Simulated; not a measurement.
Reaction (substitution at a C–C bond): `CC(N)CN` + `NBO` → `NBOCN` + `CCN`

Computed with an electronic-structure code on PBE0-D4/def2-TZVP structures; ΔE is electronic, products minus reactants. CBS: MP2 limit from def2 TZ/QZ plus the TZ coupled-cluster correction, frozen cores. This one scheme is used for every species. Functionals use def2-TZVPP. B3LYP here is the variant with VWN-RPA as its local correlation; programs differ in this. HSE06 is defined as in plane-wave codes. Each species was taken in one conformer, which may not be the lowest.

```csv
level,ΔE (kJ/mol),difference from CCSD(T)/CBS
LDA (SPW92),48.9,0.0
PBE-D4,42.7,-6.2
revPBE-D4,45.7,-3.2
BLYP-D4,37.6,-11.3
r2SCAN-D4,43.5,-5.4
B97M-V,43.2,-5.7
B3LYP-D4,38.9,-10.0
r2SCANh-D4,44.1,-4.8
r2SCAN0-D4,45.0,-3.9
HSE06-D4,44.2,-4.7
BHLYP-D4,38.9,-10.0
ωB97M-V,45.4,-3.5
B2PLYP,39.6,-9.3
PBE-QIDH,47.6,-1.3
PBE,38.4,-10.5
revPBE,33.5,-15.4
r2SCAN,42.4,-6.5
PBE0,41.0,-7.9
B3LYP,32.1,-16.8
r2SCANh,43.0,-5.9
r2SCAN0,43.8,-5.1
HSE06,40.9,-8.0
BHLYP,34.3,-14.6
CAM-B3LYP,35.5,-13.4
LC-ωPBE,42.8,-6.1
RPA@PBE/def2-TZVPP,43.8,-5.1
HF/def2-SVP,26.9,-22.0
MP2/def2-SVP,52.0,3.1
CCSD/def2-SVP,44.2,-4.7
CCSD(T)/def2-SVP,45.6,-3.3
HF/def2-TZVPP,27.7,-21.2
MP2/def2-TZVPP,54.0,5.1
SCS-MP2/def2-TZVPP,47.0,-1.9
CCSD/def2-TZVPP,45.7,-3.2
CCSD(T)/def2-TZVPP,47.7,-1.2
MP2/def2-QZVPP,54.5,5.6
SCS-MP2/def2-QZVPP,47.7,-1.2
HF/CBS(def2),27.1,-21.8
MP2/CBS(def2),55.2,6.3
CCSD/CBS(def2),46.9,-2.0
CCSD(T)/CBS,48.9,0
```

Largest T1 diagnostic among the species: 0.012.

From BLYP to BHLYP (50 % exact exchange), in def2-TZVPP and without D4, ΔE moves by +6.0 kJ/mol. At CCSD(T), def2-SVP lies −3.3 kJ/mol from the extrapolated value and def2-TZVPP −1.2 kJ/mol.

CCSD(T)/CBS has its own doubt, a few kJ/mol and more with outer-core shells, so smaller differences from it don't rank the levels.

Wall-clock times of runs on species here (7 to 15 atoms): BLYP-D4/def2-TZVPP single point (4 runs), 0.95 to 2 s each; PBE0-D4/def2-TZVPP single point (4 runs), 1.2 to 2.3 s each; r2SCAN0-D4/def2-TZVPP single point (4 runs), 1.7 to 4 s each; B3LYP-D4/def2-TZVPP single point (4 runs), 1.6 to 3.6 s each; PBE0-D4/def2-TZVP relaxation (4 runs), 7.5 to 88 s each; PBE0-D4/def2-TZVP vibrational analysis (4 runs), 47 s to 2.2 min each. They ran on 2 to 4 threads of Arm Neoverse V1 or Intel Xeon 6975P-C (where recorded). Some hosts were shared with other jobs. The program was a development build.
